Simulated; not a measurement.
# Nudged elastic band run: KBe₁₆

Input file:

```yaml
crystal:
  lattice:
    - [4.58, 0.0, 0.0]
    - [2.29, 3.966396, 0.0]
    - [0.0, 0.0, 17.382645]
  atoms:
    - { symbol: Be, position: [-0.1666667, 0.3333333, 0.0575286] }
    - { symbol: Be, position: [0.3333333, 0.3333333, 0.0575286] }
    - { symbol: Be, position: [-0.1666667, 0.8333333, 0.0575286] }
    - { symbol: Be, position: [0.3333333, 0.8333333, 0.0575286] }
    - { symbol: Be, position: [-0.00046789, 0.00038873, 0.16330774] }
    - { symbol: Be, position: [0.50008515, 0.00028852, 0.16320584] }
    - { symbol: Be, position: [4.57e-06, 0.49977869, 0.1636115] }
    - { symbol: Be, position: [0.50030013, 0.49949673, 0.16351585] }
    - { symbol: Be, position: [-0.16703499, 0.33382001, 0.26884089] }
    - { symbol: Be, position: [0.33296622, 0.33405356, 0.26865153] }
    - { symbol: Be, position: [-0.16618024, 0.83262329, 0.26834068] }
    - { symbol: Be, position: [0.33342219, 0.83275674, 0.2679345] }
    - { symbol: Be, position: [-0.00063734, -0.00058301, 0.37246164] }
    - { symbol: Be, position: [0.50098352, -0.00042146, 0.37137944] }
    - { symbol: Be, position: [-0.00031458, 0.50065401, 0.3758608] }
    - { symbol: Be, position: [0.4999939, 0.49958022, 0.37515203] }
    - { symbol: K, position: [0.29342565, -0.03296062, 0.53591013] }
basis:
  ecutwfc: 420.0
kpoints:
  mp_grid: { grid: [5, 5, 1] }
hamiltonian:
  xc: pbesol
scf:
  occupations: { method: fermi_dirac, width: 0.15 }
  lower_state_search: "off"
neb:
  images: 5
  f_tol: 0.05
  initial_path: idpp
  max_iterations: 6
  optimiser: fire
  constraints: [{ sites: [0, 1, 2, 3] }]
  final_atoms:
    - { symbol: Be, position: [-0.1666667, 0.3333333, 0.0575286] }
    - { symbol: Be, position: [0.3333333, 0.3333333, 0.0575286] }
    - { symbol: Be, position: [-0.1666667, 0.8333333, 0.0575286] }
    - { symbol: Be, position: [0.3333333, 0.8333333, 0.0575286] }
    - { symbol: Be, position: [8.515e-05, 0.00028852, 0.16320584] }
    - { symbol: Be, position: [0.49953211, 0.00038873, 0.16330774] }
    - { symbol: Be, position: [0.00030013, 0.49949673, 0.16351585] }
    - { symbol: Be, position: [0.50000457, 0.49977869, 0.1636115] }
    - { symbol: Be, position: [-0.16703378, 0.33405356, 0.26865153] }
    - { symbol: Be, position: [0.33296501, 0.33382001, 0.26884089] }
    - { symbol: Be, position: [-0.16657781, 0.83275674, 0.2679345] }
    - { symbol: Be, position: [0.33381976, 0.83262329, 0.26834068] }
    - { symbol: Be, position: [0.00098352, -0.00042146, 0.37137944] }
    - { symbol: Be, position: [0.49936266, -0.00058301, 0.37246164] }
    - { symbol: Be, position: [-6.1e-06, 0.49958022, 0.37515203] }
    - { symbol: Be, position: [0.49968542, 0.50065401, 0.3758608] }
    - { symbol: K, position: [0.79342565, -0.03296062, 0.53591013] }
  order_check: false
```

Run as:

```bash
$ dft run input.yaml --threads 1 --pin off --max-ram 3072MiB --backend cpu --events-out ev --progress --plain --runs-dir out
```

Output, in part (warnings, iteration lines):

```
NEB end point (image 0): max|allowed force component| = 7.980e-3 eV/Å (the criterion of neb.relax_end_points is 1.000e-2)
NEB end point (image 6): max|allowed force component| = 7.981e-3 eV/Å (the criterion of neb.relax_end_points is 1.000e-2)
NEB iter   1: max|band force component| = 2.938e-1 eV/Å  barrier→ = 0.0340 eV  barrier← = 0.0340 eV  CI = image 3  Δτ_max = 0.0042 Å  (65 SCF iters)
NEB iter   2: max|band force component| = 2.754e-1 eV/Å  barrier→ = 0.0314 eV  barrier← = 0.0314 eV  CI = image 3  Δτ_max = 0.0082 Å  (23 SCF iters)
NEB iter   3: max|band force component| = 2.597e-1 eV/Å  barrier→ = 0.0268 eV  barrier← = 0.0268 eV  CI = image 3  Δτ_max = 0.0116 Å  (25 SCF iters)
NEB iter   4: max|band force component| = 2.484e-1 eV/Å  barrier→ = 0.0208 eV  barrier← = 0.0208 eV  CI = image 3  Δτ_max = 0.0153 Å  (28 SCF iters)
NEB iter   5: max|band force component| = 2.318e-1 eV/Å  barrier→ = 0.0143 eV  barrier← = 0.0143 eV  CI = image 3  Δτ_max = 0.0190 Å  (28 SCF iters)
NEB iter   6: max|band force component| = 2.088e-1 eV/Å  barrier→ = 0.0081 eV  barrier← = 0.0081 eV  CI = image 3  Δτ_max = 0.0224 Å  (30 SCF iters)
Error: NEB band did not converge after 6 iterations: max|band force component| = 2.09e-1 eV/Å (threshold 5.0e-2); raise `neb.max_iterations` in a new run, which can start from the last band evaluated (`neb.initial_path`, with `crystal.atoms` and `neb.final_atoms` set to its first and last images), …
```

It did not converge within its limit. The band didn't meet its force threshold, so its energies are provisional: the largest band force was still 0.21 eV/Å, and over the last iterations the top moved between 0.01 and 0.02 eV. Limits of this set-up: coarse k mesh, thin slab, slab without dipole correction.

Final band:

```tsv
image	path coordinate (Å)	energy (eV)
0	0.00	0.000
1	0.39	0.001
2	0.79	0.005
3	1.18	0.008
4	1.57	0.007
5	1.96	0.003
6	2.35	0.000
```

Run time: 6.2 min on 1 thread of Intel(R) Xeon(R) Platinum 8259CL CPU @ 2.50GHz (Skylake/Cascade Lake) (shared host), peak memory 0.97 GiB.
